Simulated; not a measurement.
Relaxation of H7Si3 (intended: SMILES [SiH2][SiH2][SiH3]; bond Si2-Si3 stretched by 0.5 A). Method: PBE0/def2-TZVP, unrestricted as run.

Input:
```yaml
crystal:
  periodic: [false, false, false]
  atoms:
    - { symbol: Si, position_ang: [2.2715, 0.4266, 0.0531] }
    - { symbol: Si, position_ang: [0.3931, -0.7399, -0.4946] }
    - { symbol: Si, position_ang: [-2.0161, 0.2648, 0.5455] }
    - { symbol: H, position_ang: [3.6122, -0.1133, -0.2017] }
    - { symbol: H, position_ang: [2.3797, 1.852, -0.2611] }
    - { symbol: H, position_ang: [0.2012, -0.9926, -1.941] }
    - { symbol: H, position_ang: [0.6262, -2.1007, 0.0336] }
    - { symbol: H, position_ang: [-3.0731, -0.746, 0.6265] }
    - { symbol: H, position_ang: [-2.5557, 1.3609, -0.2624] }
    - { symbol: H, position_ang: [-1.8388, 0.7882, 1.9022] }
basis:
  gaussian: { orbitals: def2-TZVP }
hamiltonian:
  xc: pbe0
magnetization:
  spin_polarized: true
  initial_magnetization: 1
relax:
  f_tol: 0.004
  max_steps: 150
  escape_saddle: false
```

Output:

```
[...]
integrals: 0.07 GiB planned
1112 factors; their error is unknown
mean field: 0.87 GiB planned
mean field -23735.93935464 eV, -872.2796824854 hartree, gradient 6.3e-5 eV, S^2 0.754657; 0 other end points of the search recorded, 0 dependent functions left out
the calculation of the forces begins
reference -23735.93939326 eV, -872.2796839048 hartree; 25, 24 occupied and 128, 129 virtual orbitals, 1112 factors
relax step  11: F+E_penalty+E_count = -23735.93935464 eV  Δ(F+E_penalty+E_count) = -6.184e-4 eV  max|allowed force component| = 3.808e-2 eV/Å  Δτ_max = 0.0198 Å  (28 SCF iters, accepted)
these checks for a lower state are left out or cut short: starts, cluster_reference, orbital_swaps, neighbouring_geometries, increment
integrals: 0.07 GiB planned
1112 factors; their error is unknown
mean field: 0.87 GiB planned
mean field -23735.93964343 eV, -872.2796930984 hartree, gradient 6.4e-5 eV, S^2 0.754678; 0 other end points of the search recorded, 0 dependent functions left out
the calculation of the forces begins
reference -23735.93968203 eV, -872.2796945169 hartree; 25, 24 occupied and 128, 129 virtual orbitals, 1112 factors
relax step  12: F+E_penalty+E_count = -23735.93964343 eV  Δ(F+E_penalty+E_count) = -2.888e-4 eV  max|allowed force component| = 1.029e-2 eV/Å  Δτ_max = 0.0158 Å  (28 SCF iters, accepted)
these checks for a lower state are left out or cut short: starts, cluster_reference, orbital_swaps, neighbouring_geometries, increment
integrals: 0.07 GiB planned
1112 factors; their error is unknown
mean field: 0.87 GiB planned
mean field -23735.93971351 eV, -872.2796956738 hartree, gradient 6.3e-5 eV, S^2 0.754655; 0 other end points of the search recorded, 0 dependent functions left out
the calculation of the forces begins
reference -23735.93975206 eV, -872.2796970904 hartree; 25, 24 occupied and 128, 129 virtual orbitals, 1112 factors
relax step  13: F+E_penalty+E_count = -23735.93971351 eV  Δ(F+E_penalty+E_count) = -7.008e-5 eV  max|allowed force component| = 2.273e-2 eV/Å  Δτ_max = 0.0213 Å  (28 SCF iters, accepted)
these checks for a lower state are left out or cut short: starts, cluster_reference, orbital_swaps, neighbouring_geometries, increment
integrals: 0.07 GiB planned
1112 factors; their error is unknown
mean field: 0.87 GiB planned
mean field -23735.93982662 eV, -872.2796998305 hartree, gradient 6.4e-5 eV, S^2 0.754676; 0 other end points of the search recorded, 0 dependent functions left out
the calculation of the forces begins
reference -23735.93986517 eV, -872.2797012472 hartree; 25, 24 occupied and 128, 129 virtual orbitals, 1112 factors
relax step  14: F+E_penalty+E_count = -23735.93982662 eV  Δ(F+E_penalty+E_count) = -1.131e-4 eV  max|allowed force component| = 1.471e-2 eV/Å  Δτ_max = 0.0175 Å  (28 SCF iters, accepted)
these checks for a lower state are left out or cut short: starts, cluster_reference, orbital_swaps, neighbouring_geometries, increment
integrals: 0.07 GiB planned
1112 factors; their error is unknown
mean field: 0.87 GiB planned
mean field evaluation 96: about -23735.9399 eV, gradient 8.8e-2 eV
mean field -23735.93987096 eV, -872.2797014597 hartree, gradient 6.3e-5 eV, S^2 0.754683; 0 other end points of the search recorded, 0 dependent functions left out
the calculation of the forces begins
reference -23735.93990951 eV, -872.2797028766 hartree; 25, 24 occupied and 128, 129 virtual orbitals, 1112 factors
relax step  15: F+E_penalty+E_count = -23735.93987096 eV  Δ(F+E_penalty+E_count) = -4.433e-5 eV  max|allowed force component| = 7.542e-3 eV/Å  Δτ_max = 0.0165 Å  (28 SCF iters, accepted)
these checks for a lower state are left out or cut short: starts, cluster_reference, orbital_swaps, neighbouring_geometries, increment
integrals: 0.07 GiB planned
1112 factors; their error is unknown
mean field: 0.87 GiB planned
mean field -23735.93989067 eV, -872.2797021842 hartree, gradient 2.3e-5 eV, S^2 0.754681; 0 other end points of the search recorded, 0 dependent functions left out
the calculation of the forces begins
reference -23735.93992923 eV, -872.2797036012 hartree; 25, 24 occupied and 128, 129 virtual orbitals, 1112 factors
relax step  16: F+E_penalty+E_count = -23735.93989067 eV  Δ(F+E_penalty+E_count) = -1.971e-5 eV  max|allowed force component| = 4.530e-3 eV/Å  Δτ_max = 0.0111 Å  (25 SCF iters, accepted)
these checks for a lower state are left out or cut short: starts, cluster_reference, orbital_swaps, neighbouring_geometries, increment
integrals: 0.07 GiB planned
1112 factors; their error is unknown
mean field: 0.87 GiB planned
mean field -23735.93990223 eV, -872.2797026092 hartree, gradient 2.5e-5 eV, S^2 0.754674; 0 other end points of the search recorded, 0 dependent functions left out
the calculation of the forces begins
reference -23735.93994080 eV, -872.2797040264 hartree; 25, 24 occupied and 128, 129 virtual orbitals, 1112 factors
relax step  17: F+E_penalty+E_count = -23735.93990223 eV  Δ(F+E_penalty+E_count) = -1.156e-5 eV  max|allowed force component| = 5.695e-3 eV/Å  Δτ_max = 0.0124 Å  (25 SCF iters, accepted)
these checks for a lower state are left out or cut short: starts, cluster_reference, orbital_swaps, neighbouring_geometries, increment
integrals: 0.07 GiB planned
1112 factors; their error is unknown
mean field: 0.87 GiB planned
mean field -23735.93991269 eV, -872.2797029936 hartree, gradient 8.1e-6 eV, S^2 0.754674; 0 other end points of the search recorded, 0 dependent functions left out
the calculation of the forces begins
reference -23735.93995126 eV, -872.2797044108 hartree; 25, 24 occupied and 128, 129 virtual orbitals, 1112 factors
relax step  18: F+E_penalty+E_count = -23735.93991269 eV  Δ(F+E_penalty+E_count) = -1.046e-5 eV  max|allowed force component| = 6.535e-3 eV/Å  Δτ_max = 0.0057 Å  (25 SCF iters, accepted)
these checks for a lower state are left out or cut short: starts, cluster_reference, orbital_swaps, neighbouring_geometries, increment
integrals: 0.07 GiB planned
1112 factors; their error is unknown
mean field: 0.87 GiB planned
mean field -23735.93991867 eV, -872.2797032131 hartree, gradient 1.1e-5 eV, S^2 0.754676; 0 other end points of the search recorded, 0 dependent functions left out
the calculation of the forces begins
reference -23735.93995724 eV, -872.2797046304 hartree; 25, 24 occupied and 128, 129 virtual orbitals, 1112 factors
relax step  19: F+E_penalty+E_count = -23735.93991867 eV  Δ(F+E_penalty+E_count) = -5.975e-6 eV  max|allowed force component| = 4.534e-3 eV/Å  Δτ_max = 0.0040 Å  (24 SCF iters, accepted)
these checks for a lower state are left out or cut short: starts, cluster_reference, orbital_swaps, neighbouring_geometries, increment
integrals: 0.07 GiB planned
1112 factors; their error is unknown
mean field: 0.87 GiB planned
mean field evaluation 128: about -23735.9399 eV, gradient 1.8e-5 eV
mean field -23735.93992179 eV, -872.2797033279 hartree, gradient 1.8e-5 eV, S^2 0.754676; 0 other end points of the search recorded, 0 dependent functions left out
the calculation of the forces begins
reference -23735.93996036 eV, -872.2797047452 hartree; 25, 24 occupied and 128, 129 virtual orbitals, 1112 factors
relax step  20: F+E_penalty+E_count = -23735.93992179 eV  Δ(F+E_penalty+E_count) = -3.124e-6 eV  max|allowed force component| = 1.531e-3 eV/Å  Δτ_max = 0.0049 Å  (25 SCF iters, accepted)
integrals: 0.07 GiB planned
1112 factors; their error is unknown
mean field: 0.87 GiB planned
mean field -23735.93992179 eV, -872.2797033279 hartree, gradient 1.8e-5 eV, S^2 0.754676; 1 other end points of the search recorded, 0 dependent functions left out
the calculation of the forces begins
reference -23735.93996036 eV, -872.2797047452 hartree; 25, 24 occupied and 128, 129 virtual orbitals, 1112 factors
Total energy: -23735.93996036 eV, -872.2797047452 hartree
Atom 0 at     2.072137     0.541631     0.100424 Å, force     0.000587    -0.000373    -0.000402 eV/Å
Atom 1 at     0.228977    -0.804854    -0.344725 Å, force    -0.001020    -0.000338    -0.000620 eV/Å
Atom 2 at    -1.715617     0.212491     0.470200 Å, force     0.001330     0.000086    -0.000532 eV/Å
Atom 3 at     3.388284    -0.021593    -0.308930 Å, force    -0.000889     0.000615     0.000320 eV/Å
Atom 4 at     1.940390     1.938355    -0.397373 Å, force    -0.000077    -0.000840     0.000021 eV/Å
Atom 5 at     0.073446    -1.071979    -1.805358 Å, force     0.000815    -0.000275    -0.000061 eV/Å
Atom 6 at     0.433125    -2.113268     0.337456 Å, force     0.000697     0.000238    -0.000171 eV/Å
Atom 7 at    -2.907867    -0.630581     0.185589 Å, force    -0.000409    -0.000361    -0.000159 eV/Å
Atom 8 at    -1.904457     1.538439    -0.177291 Å, force    -0.000390     0.000813     0.000074 eV/Å
Atom 9 at    -1.608218     0.411358     1.940106 Å, force    -0.000644     0.000435     0.001531 eV/Å
Dipole moment:    -0.012821    -0.015807    -0.006760 e Å
```

Vibrations at the relaxed geometry, end of the output:

```
Atom 1 at     0.228977    -0.804854    -0.344725 Å, force    -0.000985    -0.000333    -0.000682 eV/Å
Atom 2 at    -1.715617     0.212491     0.470200 Å, force     0.001394     0.000124    -0.000429 eV/Å
Atom 3 at     3.388284    -0.021593    -0.308930 Å, force    -0.000879     0.000622     0.000346 eV/Å
Atom 4 at     1.940390     1.938355    -0.397373 Å, force    -0.000015    -0.000806     0.000037 eV/Å
Atom 5 at     0.073446    -1.071979    -1.805358 Å, force     0.000853    -0.000297    -0.000082 eV/Å
Atom 6 at     0.433125    -2.113268     0.337456 Å, force     0.000694     0.000277    -0.000159 eV/Å
Atom 7 at    -2.907867    -0.630581     0.185589 Å, force    -0.000420    -0.000371    -0.000171 eV/Å
Atom 8 at    -1.904457     1.538439    -0.177291 Å, force    -0.000423     0.000784     0.000074 eV/Å
Atom 9 at    -1.608218     0.411358     1.940106 Å, force    -0.000670     0.000449     0.001524 eV/Å
Dipole moment:    -0.012820    -0.015807    -0.006759 e Å
Vibrations: 80.54 90.90 106.78 323.98 389.47 413.99 427.37 465.14 546.28 572.83 681.23 709.30 872.65 901.87 925.76 937.84 941.33 2182.25 2198.89 2207.87 2216.28 2223.94 2227.23 2229.50 cm⁻¹, zero-point energy 1.541943 eV
```

Outcome: the intended bonds are there; minimum. <S²> = 0.75. Bonds are judged by distance (1.2 times the sum of covalent radii, 1.32 for bridging hydrogen, 1.5 where pieces are held stiffly; atoms across a flat four-ring of two O, N, S or halogen bridges, and doubly bridged s-block atoms, are not joined).
